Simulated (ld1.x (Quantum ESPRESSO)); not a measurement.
xenon (Xe): PAW pseudisation with PBE, scalar-relativistic reference atom.

ld1.x (Quantum ESPRESSO) 7.5 was run on this input:

```
&input
   title='Xe', zed=54., rel=1, dft='PBE', iswitch=3,
   config='[Xe] 5d-2',
   nld=3, rlderiv=2.05, eminld=-3.0, emaxld=5.0, deld=0.02
 /
 &inputp
   pseudotype=3, lpaw=.true., tm=.true., lloc=2,
   nlcc=.true., rcore=1.35,
   which_augfun='BESSEL', rmatch_augfun=1.00,
   file_pseudopw='Xe.UPF', file_wfcaegen='ae.wfc', file_wfcncgen='nc.wfc', file_beta='beta', file_chi='chi', file_wfcusgen='us.wfc'
 /
5
5S  1  0   2.00   0.00  1.35  1.65  0.0
5S  1  0   0.00  -0.55  1.35  1.65  0.0
5P  2  1   6.00   0.00  1.75  1.90  0.0
5P  2  1   0.00   0.60  1.75  1.90  0.0
5D  3  2  -2.00   0.10  1.75  1.75  0.0
 &test
   configts(1)='5s2 5p6'
 /
```

Command:

```bash
ld1.x < Xe.in > Xe.out
```

Output (shortened: banner, matrices, multipoles, cross overlaps and the repeated all-electron block are left out):

```
[... start of the log left out ...]
     s(2P/2P) =  1.000000  <r> =   0.1003  <r2> =    0.0123  r(max) =   0.0780
     s(3S/3S) =  1.000000  <r> =   0.3064  <r2> =    0.1073  r(max) =   0.2790
     s(3P/3P) =  1.000000  <r> =   0.3044  <r2> =    0.1074  r(max) =   0.2721
     s(4S/4S) =  1.000000  <r> =   0.7167  <r2> =    0.5800  r(max) =   0.6610
     s(4P/4P) =  1.000000  <r> =   0.7649  <r2> =    0.6661  r(max) =   0.6949
     s(3D/3D) =  1.000000  <r> =   0.2809  <r2> =    0.0933  r(max) =   0.2256
     s(5S/5S) =  1.000000  <r> =   1.8617  <r2> =    3.9258  r(max) =   1.6258
     s(5P/5P) =  1.000000  <r> =   2.3133  <r2> =    6.1813  r(max) =   1.9127
     s(4D/4D) =  1.000000  <r> =   0.8768  <r2> =    0.8980  r(max) =   0.7490

     ------------------------ End of All-electron run ------------------------

     --------------------- Generating PAW atomic setup --------------------

      Generating local pot.: lloc=2, matching radius rcloc =   1.7500

      Computing core charge for nlcc:

       r > 1.36 : true rho core
       r < 1.36 : rho core = a sin(br)/r    a=   7.78  b=   1.99

      Integrated core pseudo-charge :   6.73
      Wfc-us  5S rcutus= 1.667  Estimated cut-off energy=    16.18 Ry
      Wfc-us  5S rcutus= 1.667  Estimated cut-off energy=    17.48 Ry
      Wfc-us  5P rcutus= 1.889  Estimated cut-off energy=    20.91 Ry
      Wfc-us  5P rcutus= 1.889  Estimated cut-off energy=    22.88 Ry

     Required augmentation: BESSEL   radius:    1.000000
     Suggested rho cutoff for augmentation:  53.30 Ry

 %%%%%%%%%%%%%%%%%%%%%%%%%%%%%%%%%%%%%%%%%%%%%%%%%%%%%%%%%%%%%%%%%%%%%%%%%%%%%%
     Error in routine new_paw_hamiltonian (1):
     negative rho
 %%%%%%%%%%%%%%%%%%%%%%%%%%%%%%%%%%%%%%%%%%%%%%%%%%%%%%%%%%%%%%%%%%%%%%%%%%%%%%

     stopping ...
```

The run stopped because the spherical valence density built from the smooth waves and the augmentation charge turned negative at some radius.

The run took about 0.57 s on one core of a shared server CPU.
